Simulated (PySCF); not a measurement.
The aim was a calculation of C3H3 (SMILES C1=C[CH-]1), charge -1, singlet, geometry from GFN2-xTB (when run correctly, its highest filled SCF level lies above zero, so its values depend strongly on the basis, on diffuse functions most of all) with CCSD/6-31G (PySCF).

Input for PySCF:
```python
from pyscf import gto, scf, cc

mol = gto.Mole()
mol.atom = '''
C     0.24112690    0.00444180    1.85156995
C     0.09287320   -1.22857804   -0.81023302
C     0.05707020    1.22994681   -0.81146830
H    -1.89944729   -0.02629694    2.71535935
H    -0.18203214   -2.85092984   -2.04585528
H    -0.26494240    2.84236335   -2.04871583
'''
mol.basis = '6-31g'
mol.charge = -1
mol.verbose = 5
mol.build()

mf = scf.RHF(mol)
mf.kernel()

mycc = cc.CCSD(mf)
mycc.kernel()
print('E(CCSD) = %.10f' % mycc.e_tot)
mf.analyze()
```

It wrote (shortened):

```
pop of  0 C 1s            1.99999
pop of  0 C 2s            1.97173
pop of  0 C 3s            0.00140
pop of  0 C 2px           0.72300
pop of  0 C 2py           0.00688
pop of  0 C 2pz           1.47690
pop of  0 C 3px           0.01236
pop of  0 C 3py           0.00010
pop of  0 C 3pz           0.01306
pop of  1 C 1s            1.99999
pop of  1 C 2s            1.95647
pop of  1 C 3s            0.00100
pop of  1 C 2px           0.32966
pop of  1 C 2py           0.84679
pop of  1 C 2pz           0.73752
pop of  1 C 3px           0.00487
pop of  1 C 3py           0.00427
pop of  1 C 3pz           0.00680
pop of  2 C 1s            1.99999
pop of  2 C 2s            1.95647
pop of  2 C 3s            0.00100
pop of  2 C 2px           0.32023
pop of  2 C 2py           0.85630
pop of  2 C 2pz           0.73744
pop of  2 C 3px           0.00477
pop of  2 C 3py           0.00438
pop of  2 C 3pz           0.00680
pop of  3 H 1s            1.46846
pop of  3 H 2s            0.04399
pop of  4 H 1s            1.22913
pop of  4 H 2s            0.02455
pop of  5 H 1s            1.22913
pop of  5 H 2s            0.02455
 ** Mulliken atomic charges  **
charge of    0C =     -0.20544
charge of    1C =      0.11262
charge of    2C =      0.11262
charge of    3H =     -0.51245
charge of    4H =     -0.25368
charge of    5H =     -0.25368

WARN: System has nonzero charge -1; the dipole moment is origin-dependent.
Location of origin: [0. 0. 0.]

Dipole moment(X, Y, Z, Debye):  4.05455,  0.05670, -4.65817
```

What went wrong, and how is it mended?

Coordinates in bohr were typed where the program reads ångström. The run doesn't converge: `CCSD not converged`. Mend: convert the coordinates to ångström or declare the unit.
```diff
 mol.atom = '''
-C     0.24112690    0.00444180    1.85156995
-C     0.09287320   -1.22857804   -0.81023302
-C     0.05707020    1.22994681   -0.81146830
-H    -1.89944729   -0.02629694    2.71535935
-H    -0.18203214   -2.85092984   -2.04585528
-H    -0.26494240    2.84236335   -2.04871583
+    C     0.12759886    0.00235050    0.97980862
+    C     0.04914638   -0.65013550   -0.42875685
+    C     0.03020025    0.65085982   -0.42941053
+    H    -1.00514422   -0.01391574    1.43690629
+    H    -0.09632726   -1.50864710   -1.08261999
+    H    -0.14020148    1.50411391   -1.08413373
 '''
```
The mended run converges to -115.33628 Eh.
